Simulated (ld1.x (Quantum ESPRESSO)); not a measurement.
# PBE TM dataset for polonium (Po), scalar-relativistic all-electron reference.

ld1.x (Quantum ESPRESSO) 7.5 input, shortened:

```
&input
   title='Po', zed=84., rel=1, dft='PBE', iswitch=3,
   config='[Xe] 4f14 5d10 6s2 6p3.5'
 /
 &inputp
   pseudotype=2, tm=.true., lloc=-2, rcloc=1.20,
   nlcc=.true.
 /
3
6S  1  0   2.00   0.00  1.80  1.80  0.0
6P  2  1   3.50   0.00  1.80  1.80  0.0
5D  3  2  10.00   0.00  1.30  1.30  0.0
 &test
   configts(1)='5d10 6s2 6p3.5'
 /
```

All-electron outer shells of the reference configuration (PBE, scalar-relativistic, ld1.x):

```json
{"shell": "5s", "level (eV)": "-176.03", "outermost node (bohr)": "0.43", "outermost maximum (bohr)": "0.76"}
{"shell": "5p", "level (eV)": "-110.30", "outermost node (bohr)": "0.47", "outermost maximum (bohr)": "0.83"}
{"shell": "5d", "level (eV)": "-37.33", "outermost node (bohr)": "0.50", "outermost maximum (bohr)": "0.99"}
{"shell": "6s", "level (eV)": "-20.81", "outermost node (bohr)": "0.96", "outermost maximum (bohr)": "1.79"}
{"shell": "6p", "level (eV)": "-9.17", "outermost node (bohr)": "1.11", "outermost maximum (bohr)": "2.27"}
```

Task: Estimate the cutoffs (Ry, on a coarse ladder) from which the occupation-weighted sum of valence levels, in a spherical-Bessel basis at the reference potential, stays within 10 and 1 mRy of its value at 400 Ry.

Result: 90 Ry and 110 Ry.

Task: What does a ghost test show?

Result: Ghost states, extra bound levels that the all-electron valence spectrum of the same l lacks: s at -109.2 eV, p at -24.1 eV. A true bound ghost makes a file unfit for plane-wave use.

Task: Which valence shell sets the plane-wave cutoff?

Result: 5d: its level needs 80 Ry to come within 1 mRy, against 40 Ry for 6p.

Task: Tests: 5d10 6s2 6p4; 5d10 6s2 6p3; 5d10 6s2 6p2; 5d10 6s2 6p0; 5d10 6s2 6p4.3; 5d10 6s1 6p5; 5d9 6s2 6p5. Which has the largest error in its energy relative to the reference configuration, and how large is it?

Result: 5d9 6s2 6p5, with -361 meV (all-electron minus pseudo) on +25.67 eV.

Timing: the calculation behind this took 1.4 s of wall time on one thread (processor not recorded).
